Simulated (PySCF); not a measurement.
# Electron correlation in Th⁷⁹⁺ (thorium, charge +79)

[Ne] 3s1, 2S determinant. Calculation: PySCF 2.14, in an even-tempered Gaussian basis (16 s from 28 bohr⁻², ratio 2.5; 10 p from 37 bohr⁻², ratio 2.5; 4 d from 130 bohr⁻², ratio 2.7; 4 f from 200 bohr⁻², ratio 2.7); no relativity, point nucleus. Frozen: 1s2; 9 electrons correlated; the 17 highest virtual orbitals of each spin left out.

| level | correlation energy (mhartree) |
| --- | --- |
| CCSD | -321.84 |
| (T) | -0.03 |
| CCSD(T) | -321.87 |

Diagnostics: T1 = 2.3e-05, D1 = 0.0001, largest double amplitude 0.001.

A non-relativistic calculation at this Z misses sizeable relativistic shifts.

Cost of the coupled-cluster step: of the order of 8 core-seconds, for 9 correlated electrons.

Iterations:

```
CC2 = 0
CCSD nocc = (np.int64(5), np.int64(4)), nmo = (76, 76)
frozen orbitals [[0, 77, 78, 79, 80, 81, 82, 83, 84, 85, 86, 87, 88, 89, 90, 91, 92, 93], [0, 77, 78, 79, 80, 81, 82, 83, 84, 85, 86, 87, 88, 89, 90, 91, 92, 93]]
max_cycle = 100
direct = 0
conv_tol = 1e-08
conv_tol_normt = 1e-06
diis_space = 8
diis_start_cycle = 0
Init t2, MP2 energy = -0.320964815846252
Init E_corr(UCCSD) = -0.32096481584626
cycle = 1  E_corr(UCCSD) = -0.321818555489006  dE = -0.000853739643  norm(t1,t2) = 0.000139224
cycle = 2  E_corr(UCCSD) = -0.321834859931622  dE = -1.63044426e-05  norm(t1,t2) = 3.40205e-06
cycle = 3  E_corr(UCCSD) = -0.321835115061818  dE = -2.55130196e-07  norm(t1,t2) = 1.03972e-07
cycle = 4  E_corr(UCCSD) = -0.321835114366889  dE = 6.94928892e-10  norm(t1,t2) = 3.78992e-10
UCCSD converged
E(UCCSD) = -15800.82062545915  E_corr = -0.3218351143668892
UCCSD(T) correction = -3.11218594266245e-05
```

At this charge a non-relativistic calculation is a model, useful for the Z dependence of the correlation energy.
